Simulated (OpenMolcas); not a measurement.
Th3+ among 12 point charges of -0.5 e arranged as a cuboctahedron (Oh), 3.01 Å from the ion.

```yaml
Program: OpenMolcas 26.06
Method: CASSCF
Basis: ANO-RCC-VTZP [9s8p6d4f2g1h]
Scalar_Hamiltonian: DKH2, point nucleus
Active_space: 1 electron in 7 orbitals (5f)
State_averaging: 2S+1 = 2 odd, 7 roots
Spin-orbit_coupling: state interaction with AMFI integrals over the reference wave functions
```

(1) What is the spin-free ground state (labels of O, the rotations of Oh)?

(2) Where is the first state of the same spin?

(3) What are the lowest two levels with spin-orbit coupling?

(4) What is χT at 300 K, and how does it compare with the textbook value?

Answers

(1) 2T1, 3-fold in its orbital part, 100 % from free-ion F terms; it has the highest spin that f1 allows.

(2) 2A2 at 702 cm-1 above the ground state.

(3) A 4-fold level Γ8, then a 2-fold level Γ7 869.1 cm-1 above it. Their leading multiplicities are 2 (100 %) and 2 (100 %).

(4) Hund's rules give f1 the level 2F5/2 with g = 0.857, so an isolated free-ion multiplet has χT = g² J(J+1) / 8 = 0.804 cm3 K/mol. The computed 0.493 at 300 K differs by -39 %, through the field's splitting, the mixing of terms and any other multiplet in reach.

Point charges carry no covalency, so the field is a model and not that of real ligands. No measured value stands beside these numbers.

The OpenMolcas run behind this took 4.9 s of wall time on one thread of Arm Neoverse V1. Command: `OMP_NUM_THREADS=1 MOLCAS_MEM=2252 MOLCAS_PROJECT=a pymolcas a.inp > a.log`. The host was shared with other jobs.
